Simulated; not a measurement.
Question: All-electron atom: No15+ in [Hg] 5f7 (the NIST ground configuration). Calculated with a radial shooting solver on a logarithmic mesh with Libxc functionals: Dirac Kohn-Sham, PBEsol, spin-unpolarised, spherical densities, point nucleus; open shells are shared between the two j in proportion to 2j + 1.

Spin-orbit splittings of the eigenvalues, e(l+1/2) - e(l-1/2), with zeta = 2 splitting/(2l+1) and mean radii in bohr:

| shell | occ. | splitting (eV) | zeta (eV) | <r> j=l-1/2 | <r> j=l+1/2 |
|---|---|---|---|---|---|
| 2p | 6 | 6497 | 4331 | 0.03803 | 0.04975 |
| 3p | 6 | ? | ? | 0.1168 | 0.1377 |
| 3d | 10 | 289.9 | 116.0 | 0.1180 | 0.1240 |
| 4p | 6 | 421.9 | 281.3 | 0.2663 | 0.3058 |
| 4d | 10 | 73.88 | 29.55 | 0.2988 | 0.3099 |
| 4f | 14 | 20.82 | 5.949 | 0.2914 | 0.2966 |
| 5p | 6 | 114.2 | 76.16 | 0.5559 | 0.6331 |
| 5d | 10 | 17.57 | 7.027 | 0.6774 | 0.7005 |
| 5f | 7 | 3.607 | 1.031 | 0.8143 | 0.8262 |

Estimate the 3p splitting.

Answer: 1537 eV (zeta = 1025 eV).

Run time: the calculation behind this needed 0.18 s of wall time on one thread (processor not recorded).
